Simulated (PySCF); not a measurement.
Intended: BCl, charge +1, doublet, at a GFN2-xTB geometry (the spin is typed, not shown lowest), B3LYP/6-31G, IEF-PCM(water) in PySCF.

Here is a job for PySCF.
```python
from pyscf import gto, scf, dft, solvent

mol = gto.Mole()
mol.atom = '''
    B    -0.00000000   -0.00000000   -1.16598772
    Cl    0.00000000    0.00000000    0.34293756
'''
mol.basis = '6-31g'
mol.charge = 1
mol.spin = 1
mol.verbose = 3
mol.build()

mf = dft.UKS(mol)
mf.xc = 'b3lyp'
mf = mf.PCM()
mf.with_solvent.method = 'IEF-PCM'
mf.with_solvent.eps = 1.78
mf.kernel()
```

What the program printed (banner, timings and long lists left out):

```
WARN: PCM is an experimental feature. It is still in testing.
Features and APIs may be changed in the future.

converged SCF energy = -484.607273413443  <S^2> = 0.75721112  2S+1 = 2.0071982
```

Task: Find the mistake and give the fix.

Result: The optical dielectric constant of water was typed for the static one. The run ends without an error, but with the wrong result: -484.60727 Eh against -484.66602 Eh for the correct input (36.87 kcal/mol). Mend: 78.3553.
```diff
 mf.with_solvent.method = 'IEF-PCM'
-mf.with_solvent.eps = 1.78
+mf.with_solvent.eps = 78.3553
 mf.kernel()
```
